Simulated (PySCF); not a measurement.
C3H9FSi, SMILES C[Si@@H](CC)F.

Geometry optimised at PBE0-D3(BJ)/def2-SVP. The structure was generated by enumeration; whether it is a known compound was not checked. Other conformers were not sampled.

Two levels are set side by side: TDDFT-PBE/def2-SVPD (PySCF) and TDDFT-ωB97X/def2-SVPD (PySCF). Vertical, same geometry. The lowest singlet is HOMO→LUMO 97 % with PBE and HOMO→LUMO+1 48 %, HOMO→LUMO 36 %, HOMO→LUMO+4 7 % with the other functional; states are paired by order. Differences are taken from unrounded values.

```
quantity                               TDDFT-ωB97X  TDDFT-PBE  TDDFT-PBE minus TDDFT-ωB97X
-------------------------------------  -----------  ---------  ---------------------------
lowest singlet excitation (eV)                8.16       6.94                        -1.22
lowest triplet excitation (TDA) (eV)          7.83       6.69                        -1.14
first bright state (f over 0.05) (eV)         9.30       8.07                        -1.23
its oscillator strength                       0.11       0.08                        -0.03
```

A lower first singlet is the usual sign of a functional without exact exchange. Differences between two approximate levels are no errors against the true value.

Rough cost on one machine, each run with all the roots and properties that it gave: TDDFT-ωB97X against TDDFT-PBE about 10 times.
